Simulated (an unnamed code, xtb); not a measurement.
## CH7ClSi3: 7 structures ranked

7 gas-phase structures of CH7ClSi3, from a drawn sample of its isomers (lower ones may exist). Each was relaxed with GFN2-xTB; where two conformers were screened, the lower at r2SCAN-D4/def2-SVP is listed:

A. a singlet given by its coordinates
B. `[SiH2]=C[SiH2][SiH2]Cl`, a singlet
C. `Cl[SiH]1[SiH2]C[SiH2]1`, a singlet
D. `[SiH3]/[SiH]=C\[SiH2]Cl`, a singlet
E. `Cl[Si@H]1C[SiH2][SiH2]1`, a singlet
F. `[SiH3]/C=[SiH]\[SiH2]Cl`, a singlet
G. `[SiH2]=C([SiH3])[SiH2]Cl`, a singlet

A (Å):

```xyz
12

C     1.1748    0.7879   -1.4818
Cl    2.9247   -0.4836    0.6688
Si    0.5109    3.1995    0.8949
Si    2.9581    0.9741   -0.8296
Si   -0.1583    1.2757   -0.1873
H     1.8077    3.0412    1.5646
H    -0.4516    3.6217    1.9158
H     0.6743    4.3308   -0.0242
H     1.0436    1.4129   -2.3672
H     0.9894   -0.2391   -1.8042
H    -0.3542    0.1334    0.7166
H    -1.4272    1.4045   -0.9254
```

Close contacts (Å): C1–Si4 1.91, C1–Si5 1.92, Cl2–Si4 2.09, Si3–Si5 2.31, C1–H9 1.09, C1–H10 1.09, Si3–H6 1.47, Si3–H7 1.47, Si3–H8 1.47, Si5–H11 1.47, Si5–H12 1.47.

Which do you expect lowest at r2SCAN-D4/def2-SVP, and how would the others follow?

Calculated order at r2SCAN-D4/def2-SVP: E (0.0), C (3.0), G (24.0), A (24.5), D (25.9), F (31.6), B (32.9) kcal/mol. Less than 1 kcal/mol parts G and A, so the order within that pair means little.

Energies above the lowest of each column, in kcal/mol; the last columns are at B3LYP-D3(BJ)/def2-SVP geometries and were run for some of them only (a dash: not run or not comparable):

```json
{"structure": "E", "GFN2-xTB": "0.8", "HF/STO-3G": "0.0", "r2SCAN-D4/def2-SVP": "0.0", "B3LYP-D3(BJ)/def2-SVP": "0.0", "CCSD(T)/def2-SVP + ΔMP2/def2-TZVPP": "0.0"}
{"structure": "C", "GFN2-xTB": "0.0", "HF/STO-3G": "1.3", "r2SCAN-D4/def2-SVP": "3.0", "B3LYP-D3(BJ)/def2-SVP": "3.2", "CCSD(T)/def2-SVP + ΔMP2/def2-TZVPP": "2.9"}
{"structure": "G", "GFN2-xTB": "1.4", "HF/STO-3G": "69.5", "r2SCAN-D4/def2-SVP": "24.0", "B3LYP-D3(BJ)/def2-SVP": "21.9", "CCSD(T)/def2-SVP + ΔMP2/def2-TZVPP": "20.0"}
{"structure": "A", "GFN2-xTB": "9.8", "HF/STO-3G": "22.9", "r2SCAN-D4/def2-SVP": "24.5", "B3LYP-D3(BJ)/def2-SVP": "–", "CCSD(T)/def2-SVP + ΔMP2/def2-TZVPP": "–"}
{"structure": "D", "GFN2-xTB": "5.5", "HF/STO-3G": "63.7", "r2SCAN-D4/def2-SVP": "25.9", "B3LYP-D3(BJ)/def2-SVP": "–", "CCSD(T)/def2-SVP + ΔMP2/def2-TZVPP": "–"}
{"structure": "F", "GFN2-xTB": "9.1", "HF/STO-3G": "68.3", "r2SCAN-D4/def2-SVP": "31.6", "B3LYP-D3(BJ)/def2-SVP": "–", "CCSD(T)/def2-SVP + ΔMP2/def2-TZVPP": "–"}
{"structure": "B", "GFN2-xTB": "10.3", "HF/STO-3G": "70.4", "r2SCAN-D4/def2-SVP": "32.9", "B3LYP-D3(BJ)/def2-SVP": "–", "CCSD(T)/def2-SVP + ΔMP2/def2-TZVPP": "–"}
```

CCSD(T)/def2-SVP + ΔMP2/def2-TZVPP puts E lowest of those it was run on; GFN2-xTB picks C. Some further structures that were screened fall inside this span and aren't listed. Flexible structures stand in one conformer each, not always the lowest. Frequencies (GFN2-xTB) were run for C, E, G alone. ΔMP2 is the change of the MP2 energy from the smaller to the larger basis.

Over these structures GFN2-xTB departs from r2SCAN-D4/def2-SVP by 8.0 kcal/mol on average once a common shift is removed. The r2SCAN-D4/def2-SVP energy: about 4.2 s on a shared host (unnamed code).

Hardware used for the timed runs behind this: 2 threads of Intel Xeon at 2.5 GHz (Skylake/Cascade Lake). The machines were shared with other jobs. The unnamed code was a development build.
